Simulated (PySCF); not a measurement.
Someone meant to run PySCF with CASSCF(6,5)/6-31G on H₄FNO₂Si (SMILES N[Si](O)(O)F), singlet, at a GFN2-xTB geometry.

Here is a job for PySCF.
```python
from pyscf import gto, scf, mcscf
import numpy

mol = gto.Mole()
mol.atom = '''
    N    -1.62579543   -0.39223561    0.32389398
    Si    0.00678283   -0.01584632   -0.02667791
    O     0.15160035    1.19118861   -1.09394970
    O     0.87561401   -1.26695771   -0.55805838
    F     0.62124204    0.48100088    1.37992041
    H    -1.80161194   -0.95929876    1.13650394
    H    -2.21464231   -0.69352764   -0.43425094
    H    -0.26657387    2.02708298   -0.90986608
    H     1.75954311   -1.12961394   -0.88937291
'''
mol.basis = '6-31g'
mol.verbose = 3
mol.build()

mf = scf.RHF(mol)
mf.kernel()
mc = mcscf.CASSCF(mf, 5, 6)
mc.fix_spin_(ss=0.0)
mc.max_cycle_macro = 1
mc.kernel()
occ = numpy.linalg.eigvalsh(mc.fcisolver.make_rdm1(mc.ci, mc.ncas, mc.nelecas))[::-1]
ss = mc.fcisolver.spin_square(mc.ci, mc.ncas, mc.nelecas)[0]
print('natural occupations', occ.round(4), ' <S^2>', round(ss, 4))
```

It wrote (shortened):

```
converged SCF energy = -594.872835071043
CASSCF energy = -594.873482514277
CASCI E = -594.873482514277  E(CI) = -7.52284246672946  S^2 = 0.0000000
natural occupations [1.9998e+00 1.9997e+00 1.9994e+00 8.0000e-04 4.0000e-04]  <S^2> 0.0
```

Q: What went wrong, and how is it mended?

A: max_cycle_macro is too small. The run doesn't converge: `natural occupations [1.9998e+00 1.9997e+00 1.9994e+00 8.0000e-04 4.0000e-04]  <S^2> 0.0`. Mend: leave the default.
```diff
 mc.fix_spin_(ss=0.0)
-mc.max_cycle_macro = 1
 mc.kernel()
```
The mended run converges to -594.91818 Eh.
